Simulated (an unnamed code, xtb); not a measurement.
Molecule: CHS, net charge 0, doublet state. It need not be the lowest isomer of its formula. SMILES: [CH][S]

Atoms: C1, S2, H3. Bonds: C1-S2, C1-H3.

Optimised bond lengths (Å) and angles (degrees) at several levels: GFN-FF with xtb; GFN1-xTB with xtb; GFN2-xTB with xtb; r2SCAN/def2-TZVP with the unnamed code; B3LYP-D3(BJ)/def2-TZVP with the unnamed code; PBE0/def2-TZVP with the unnamed code; MP2/def2-TZVP with the unnamed code. The DFT and MP2 runs are spin-unrestricted. The Hartree–Fock reference of the MP2 run is spin-contaminated (⟨S²⟩ = 0.88, against 0.76 in the three DFT runs, which are close to a pure doublet), and such contamination can distort the MP2 geometry of a radical.

```
coordinate  GFN-FF  GFN1-xTB  GFN2-xTB  r2SCAN/def2-TZVP  B3LYP-D3(BJ)/def2-TZVP  PBE0/def2-TZVP  MP2/def2-TZVP
----------  ------  --------  --------  ----------------  ----------------------  --------------  -------------
C1-S2        1.619     1.564     1.564             1.558                   1.557           1.552              ?
C1-H3        1.029     1.080     1.076             1.091                   1.089           1.090          1.090
S2-C1-H3     148.6     133.6     129.0             132.7                   132.5           133.0              ?
```

Task: Some entries are withheld; supply them.

Result: 
- C1-S2, MP2/def2-TZVP: 1.503
- S2-C1-H3, MP2/def2-TZVP: 134.1
